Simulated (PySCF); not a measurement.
**Telling isomers of C8H15FO apart by NMR**

- NMR shieldings at PBE0/pcSseg-1/GIAO
- GFN2-xTB geometry
- run in PySCF 2.14
- relativity neglected, one computed conformer, no solvent model, fast rotation and ring inversion assumed for equivalent nuclei

Chemical shifts δ = σref − σ; ¹H (σ = 31.72 ppm) and ¹³C (σ = 186.93 ppm) against TMS, all at this level. Splittings of carbon signals by F and P are missing where no couplings were computed. Where no couplings were computed, multiplicities follow the n + 1 count of equivalent neighbours, and m marks all less simple cases (inequivalent or close neighbours, rings, F or P nearby). Shifts are as computed. Against solution values, carbons near 30 ppm lie about +3 ppm off and those near 130 ppm about +5 ppm. Of 1211 compounds with measured shifts, 218 miss one by over three times the rms of a fit or turn the order of signals round; such compounds aren't used in these exercises.

(1) Tabulate the signals of `COC/C(C)=C(/C)CCF`, `CCO[C@H]1CC[C@@H](F)CC1` and their relative energies.

(2) What is the quickest way to tell COC/C(C)=C(/C)CCF from CCO[C@H]1CC[C@@H](F)CC1?

## Answers

(1) 
```tsv
SMILES	carbon types	δC	δH	E rel. (kcal/mol)
COC/C(C)=C(/C)CCF	2×C 3×CH2 3×CH3	139.7, 138.8, 86.4, 78.8, 60.4, 43.6, 25.1, 23.0	4.75 (m, 2H), 3.86 (s, 2H), 3.56 (s, 3H), 2.73 (m, 2H), 1.92 (s, 3H), 1.86 (s, 3H)	31.6
CCO[C@H]1CC[C@@H](F)CC1	2×CH 5×CH2 1×CH3	95.4, 75.8, 67.8, 31.4, 31.4, 18.2	4.50 (m, 1H), 3.57 (q, 2H), 3.39 (m, 1H), 2.11 (m, 2H), 2.07 (m, 2H), 1.88 (m, 2H), 1.35 (t, 3H), 1.16 (m, 2H)	0.0
```

Energies are electronic energies at PBE0/pcSseg-1 on these geometries, without zero-point or thermal terms, each for the one conformer computed, which needn't be the lowest.

(2) Count the carbon signals: 8 against 6. The first has a fully substituted alkene carbon (C) at 139.7 ppm, the second an sp3 CH bonded to F at 95.4 ppm.

Timing: of two timed runs behind this (PBE0/pcSseg-1 NMR shielding; inputs of 25 atoms), the shorter took 60 s of wall time and the longer 85 s, on one thread (processor not recorded).
